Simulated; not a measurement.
`F/C=N/[SiH2]F` + `O[SiH3]` → `F[SiH2]O[SiH3]` + `N=CF` at 400 K and 1 bar (ligand exchange at the Si–N bond).

Isolated molecules relaxed with PBE0-D4/def2-TZVP; ΔE leaves out vibrations. CCSD(T)/CBS is the MP2 limit (def2-TZVPP, def2-QZVPP) plus CCSD(T) − MP2 in def2-TZVPP, frozen cores. This one scheme is used for every species. One conformer a species, not always the lowest.

```csv
species,CCSD(T)/CBS energy (Eh),H − E (kJ/mol),S (J/(mol·K))
`F/C=N/[SiH2]F`,-583.28846,143.6,353.7
`O[SiH3]`,-366.69042,120.0,276.4
`F[SiH2]O[SiH3]`,-756.28164,162.5,380.9
`N=CF`,-193.72220,103.2,262.4
```

H − E and S are ideal-gas, rigid-rotor, harmonic terms from PBE0-D4/def2-TZVP, for one conformer and one mirror image of each species. 1 Eh = 2625.50 kJ/mol, R = 8.31446 J/(mol·K).

Q: By hand: ΔE, ΔH, ΔS and ΔG.

A: ΔE = (-756.28164) + (-193.72220) − (-583.28846) − (-366.69042) = -0.02496 Eh = -65.5 kJ/mol. Δ(H − E) = 162.5 + 103.2 − 143.6 − 120.0 = 2.1, so ΔH = -63.4 kJ/mol. ΔS = 380.9 + 262.4 − 353.7 − 276.4 = 13.2 J/(mol·K). ΔG = -63.4 − 400 × (13.2)/1000 = -68.7 kJ/mol.

Q: By hand: the equilibrium constant, and the temperature at which ΔG would vanish if ΔH and ΔS stayed fixed.

A: log₁₀ K = −ΔG/(RT ln 10) = 9.0. ΔH and −TΔS have one sign here, so there is no such temperature.

The number of gas molecules stays the same, so ΔS is small and ΔH decides. A doubt of 5 kJ/mol in ΔE shifts log₁₀ K by 0.7 here. Other conformers and mirror images would add mixing entropy, several J/(mol·K) or more a flexible species. Modes under 60 cm⁻¹, often nearly free rotors, make the harmonic entropy too high. These are equilibria of isolated gas molecules and say nothing of rates. Largest T1 diagnostic: 0.013 (customary marks: 0.02 for closed shells, 0.045 for open ones).

Wall-clock times of runs on species here (5 to 9 atoms): PBE0-D4/def2-TZVPP single point (4 runs), 0.75 to 3.8 s each; PBE0-D4/def2-TZVP relaxation (4 runs), 6 to 56 s each; MP2/def2-QZVPP single point (3 runs), 4.3 to 23 s each; CCSD(T)/def2-TZVPP single point (4 runs), 5.5 s to 2.1 min each; PBE0-D4/def2-TZVP vibrational analysis (4 runs), 18 s to 2.3 min each; CCSD(T)/def2-QZVPP single point, 5.7 min. They ran on 2 threads of Arm Neoverse V1 or Arm Neoverse V2 (where recorded). Some hosts were shared with other jobs. The program was a development build.
